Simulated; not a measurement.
Relaxation path of ZrI4 (start shape: square pyramidal with the centre at the apex). Level of theory: PBE-D3(BJ)/def2-TZVP with def2 ECPs, restricted as run.

```xyz
5

Zr     0.0000     0.0000     1.0988
I      2.9456     0.0000    -0.2747
I      0.0000     2.9456    -0.2747
I     -2.9456     0.0000    -0.2747
I      0.0000    -2.9456    -0.2747
```
Charge 0, spin multiplicity 1.

Energy above the end point at the optimiser's evaluations (trial steps that it rejected included):

```
evaluation | kcal/mol
        1 | ############################## 122.38
        3 | ############## 58.03
        4 | ############ 47.70
        6 | ########### 45.34
        7 | ########### 45.01
        9 | ########### 44.10
       10 | ########## 40.03
       12 | ###### 25.76
       13 | #### 17.68
       15 | # 4.67
       16 |  1.06
       18 |  0.00
```

Distances along the way (Å):

```tsv
evaluation	Zr1–I3	Zr1–I5	Zr1–I4
1	3.25	3.25	3.25
4	2.73	2.73	2.73
7	2.76	2.76	2.76
11	2.76	2.76	2.76
14	2.72	2.72	2.71
18	2.69	2.69	2.69
```

Outcome: the intended bonds are there, in a shape that is tetrahedral; minimum (Td).
